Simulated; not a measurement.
Reaction (cleavage of the B–B bond): `CB(C)BN` + NH₃ → `CB(C)N` + `BN`

Gas-phase electronic energies from the program, PBE0-D4/def2-TZVP geometries. CCSD(T)/CBS is the MP2 limit (def2-TZVPP, def2-QZVPP) plus CCSD(T) − MP2 in def2-TZVPP, frozen cores. This one scheme is used for every species. Functionals use def2-TZVPP. Each species was taken in one conformer, which may not be the lowest.

```json
{"level": "PBE-D4", "ΔE (kJ/mol)": "-156.3"}
{"level": "SCS-MP2/def2-TZVPP", "ΔE (kJ/mol)": "-169.7"}
```

(1) What does CCSD(T)/CBS give? (An estimate is asked.)

Largest T1 diagnostic among the species: 0.012.

Answers

(1) Computed: -162.3 kJ/mol. The listed levels differ from it by 6.0, -7.4 kJ/mol.

CCSD(T)/CBS has its own doubt, a few kJ/mol and more with outer-core shells, so smaller differences from it don't rank the levels.

Wall-clock times of runs on species here: CCSD(T)/def2-TZVPP single point (4 runs), 1.6 s to 2.6 min each. They ran on 2 to 4 threads of AMD EPYC 7R13 or Arm Neoverse V2 (where recorded). Some shared hosts; development build.
